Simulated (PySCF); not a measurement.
A side-by-side comparison of computed properties.

First species: C₇H₁₁FSi₂.
InChI=1S/C7H11FSi2/c1-3-5-7-6-10(8,4-2)9-7/h2,6H,3,5,9H2,1H3/t10-/m0/s1

Second species: C7H11FSi2.
SMILES: `C#C[C@@]1(F)[SiH2]CC=C1[SiH2]C`

Levels: PBE0/pcSseg-1 for HOMO energy, LUMO energy and HOMO–LUMO gap. Geometries: GFN2-xTB. Each species is one conformer at its optimised geometry, gas phase, non-relativistic unless stated; the electronic structure was computed with PySCF and density fitting.

Dipoles, sizes and rotational constants follow the conformer. The torsions of the flexible species, by atom-mapped SMILES:
- `[CH:1]#[C:2][Si@@:3]1([F:4])[CH:5]=[C:6]([CH2:7][CH2:8][CH3:9])[SiH2:10]1`: C5–C6–C7–C8 -122°, C6–C7–C8–C9 180°

The conformers of `C#C[C@@]1(F)[SiH2]CC=C1[SiH2]C` aren't listed.

Values for the first species:

```
HOMO energy   : -7.78 eV
LUMO energy   : -0.88 eV
HOMO–LUMO gap : 6.90 eV
```

(1) Estimate the same properties for the second species, and the change in each.

Answers

(1) 
```
     property     first    second  second less first
  HOMO energy  -7.78 eV  -7.36 eV           +0.42 eV
  LUMO energy  -0.88 eV  -0.55 eV           +0.33 eV
HOMO–LUMO gap   6.90 eV   6.81 eV           -0.09 eV
```

Timing: of two timed runs behind this (PBE0/pcSseg-1 NMR shielding; inputs of 21 atoms), the shorter needed 1.7 min of wall time and the longer 2.2 min, on one thread of Arm Neoverse N1. The hosts were shared with other jobs, which can slow a run.
